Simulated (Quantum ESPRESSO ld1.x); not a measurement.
Values are calculated unless marked as measured or tabulated.
Species: Rn+. Configuration: [Hg] 6p5. Level of theory: Dirac Kohn-Sham, revPBE, spin-unpolarised, spherical densities, point nucleus; open shells are shared between the two j in proportion to 2j + 1 (ld1.x of Quantum ESPRESSO 7.5).

Spin-orbit splittings of the eigenvalues, e(l+1/2) - e(l-1/2), with zeta = 2 splitting/(2l+1) and mean radii in bohr:

shell  occ.  splitting (eV)  zeta (eV)  <r> j=l-1/2  <r> j=l+1/2
2p        6            2752       1834      0.05102      0.06045
3p        6           622.4      414.9       0.1532       0.1703
3d       10           130.2      52.10       0.1475       0.1526
4p        6           156.4      104.3       0.3563       0.3915
4d       10           29.13      11.65       0.3924       0.4033
4f       14           7.040      2.011       0.4044       0.4102
5p        6           32.66      21.77       0.8116       0.8955
5d       10           4.424      1.769        1.056        1.091
6p        5           3.955      2.637        2.149        2.434

Cost: the run behind this took 1.1 s of wall time on one thread (processor not recorded).
